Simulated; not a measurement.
The gradient vanishes at this geometry of CLi2.

```xyz
3

Li    -1.9179     0.0003     0.0075
C      0.0000     0.0001     0.0000
Li     1.9179    -0.0004    -0.0075
```
Charge 0, spin multiplicity 1.

### Question
Is this stationary point a minimum or a saddle point for CAM-B3LYP/def2-TZVP, unrestricted as run? Give the evidence from the Hessian.

### Answer
Minimum. Modes (cm⁻¹): 148, 148, 582, 798. At this level the state lies 25.90 kJ/mol above the end found at multiplicity 3. With <S²> = 1.00, this M_S = 0 solution mixes singlet and triplet and is not a pure singlet.
